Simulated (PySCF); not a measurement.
Cl6In2, singlet, geometry from GFN2-xTB (such geometries of metal compounds can be far from the true shape) (all electrons, no relativity); B3LYP/3-21G (PySCF).

PySCF was given this input:
```python
from pyscf import gto, scf, dft

mol = gto.Mole()
mol.atom = '''
    In    1.79213589   -0.01152494   -0.00829581
    In   -1.79213589    0.01152494    0.00829581
    Cl    0.01119462    1.74632090   -0.00771055
    Cl    2.77807937   -0.00877940    2.04497948
    Cl    2.75891222   -0.02682813   -2.07061025
    Cl   -0.01119462   -1.74632090    0.00771055
    Cl   -2.75891222    0.02682813    2.07061025
    Cl   -2.77807937    0.00877940   -2.04497948
'''
mol.basis = '3-21g'
mol.verbose = 4
mol.build()

mf = dft.RKS(mol)
mf.xc = 'b3lyp'
mf.kernel()
```

It wrote (shortened):

```
PySCF version 2.14.0

[INPUT] verbose = 4
[INPUT] num. atoms = 8
[INPUT] num. electrons = 200
[INPUT] charge = 0
[INPUT] spin (= nelec alpha-beta = 2S) = 0
[INPUT] symmetry False subgroup None
[INPUT] Mole.unit = angstrom
[INPUT] Symbol           X                Y                Z      unit          X                Y                Z       unit  Magmom
[INPUT]  1 In     1.792135890000  -0.011524940000  -0.008295810000 AA    3.386646010104  -0.021778980202  -0.015676808881 Bohr   0.0
[INPUT]  2 In    -1.792135890000   0.011524940000   0.008295810000 AA   -3.386646010104   0.021778980202   0.015676808881 Bohr   0.0
[INPUT]  3 Cl     0.011194620000   1.746320900000  -0.007710550000 AA    0.021154765869   3.300068226604  -0.014570827770 Bohr   0.0
[INPUT]  4 Cl     2.778079370000  -0.008779400000   2.044979480000 AA    5.249809161604  -0.016590661538   3.864451147555 Bohr   0.0
[INPUT]  5 Cl     2.758912220000  -0.026828130000  -2.070610250000 AA    5.213588497516  -0.050697818134  -3.912886283217 Bohr   0.0
[INPUT]  6 Cl    -0.011194620000  -1.746320900000   0.007710550000 AA   -0.021154765869  -3.300068226604   0.014570827770 Bohr   0.0
[INPUT]  7 Cl    -2.758912220000   0.026828130000   2.070610250000 AA   -5.213588497516   0.050697818134   3.912886283217 Bohr   0.0
[INPUT]  8 Cl    -2.778079370000   0.008779400000  -2.044979480000 AA   -5.249809161604   0.016590661538  -3.864451147555 Bohr   0.0

nuclear repulsion = 2719.70398715438
number of shells = 68
number of NR pGTOs = 324
number of NR cGTOs = 140
basis = 3-21g
ecp = {}

******** <class 'pyscf.dft.rks.RKS'> ********
method = RKS
initial guess = minao
damping factor = 0
level_shift factor = 0
DIIS = <class 'pyscf.scf.diis.CDIIS'>
diis_start_cycle = 1
diis_space = 8
diis_damp = 0
SCF conv_tol = 1e-09
SCF conv_tol_grad = None
SCF max_cycles = 50
direct_scf = True
direct_scf_tol = 1e-13
XC library pyscf.dft.libxc version 7.1.2
    S. Lehtola, C. Steigemann, M. J. T. Oliveira, and M. A. L. Marques,  SoftwareX 7, 1–5 (2018)
XC functionals = b3lyp
    P. J. Stephens, F. J. Devlin, C. F. Chabalowski, and M. J. Frisch,  J. Phys. Chem. 98, 11623 (1994)
radial grids:
    Treutler-Ahlrichs [JCP 102, 346 (1995); DOI:10.1063/1.469408] (M4) radial grids

becke partition: Becke, JCP 88, 2547 (1988); DOI:10.1063/1.454033
pruning grids: <function nwchem_prune>
grids dens level: 3
symmetrized grids: False
atomic radii adjust function: <function treutler_atomic_radii_adjust>
small_rho_cutoff = 0
Set gradient conv threshold to 3.16228e-05
Initial guess from minao.
tot grids = 157032
init E= -14158.6118268526
  HOMO = -0.410260999200356  LUMO = -0.159781958657542  gap/eV = 6.81588
cycle= 1 E= -14182.7145259265  delta_E= -24.1  |g|= 0.565  |ddm|= 3.17
  HOMO = -0.307222787455481  LUMO = -0.145714213819287  gap/eV = 4.39487
cycle= 2 E= -14182.6311598292  delta_E= 0.0834  |g|= 0.787  |ddm|= 2.32
  HOMO = -0.351431912702233  LUMO = -0.130298378626984  gap/eV = 6.01735
cycle= 3 E= -14182.8437606201  delta_E= -0.213  |g|= 0.0709  |ddm|= 1.31
  HOMO = -0.347816448279536  LUMO = -0.13066773766105  gap/eV = 5.90892
cycle= 4 E= -14182.8451413145  delta_E= -0.00138  |g|= 0.0272  |ddm|= 0.136
  HOMO = -0.348834838834747  LUMO = -0.129371879866731  gap/eV = 5.97189
cycle= 5 E= -14182.8453658937  delta_E= -0.000225  |g|= 0.000895  |ddm|= 0.0364
  HOMO = -0.348909726160948  LUMO = -0.129331073933352  gap/eV = 5.97504
cycle= 6 E= -14182.8453661982  delta_E= -3.04e-07  |g|= 9e-05  |ddm|= 0.00172
  HOMO = -0.348898924978202  LUMO = -0.129324085320453  gap/eV = 5.97494
cycle= 7 E= -14182.845366201  delta_E= -2.78e-09  |g|= 1.31e-05  |ddm|= 0.000144
  HOMO = -0.348899774034526  LUMO = -0.129326991958222  gap/eV = 5.97488
cycle= 8 E= -14182.845366201  delta_E= -3.27e-11  |g|= 7.31e-07  |ddm|= 3.41e-05
  HOMO = -0.3488995623092  LUMO = -0.129326838075809  gap/eV = 5.97488
Extra cycle  E= -14182.845366201  delta_E= -3.27e-11  |g|= 6.14e-07  |ddm|= 2.01e-06
converged SCF energy = -14182.845366201
```
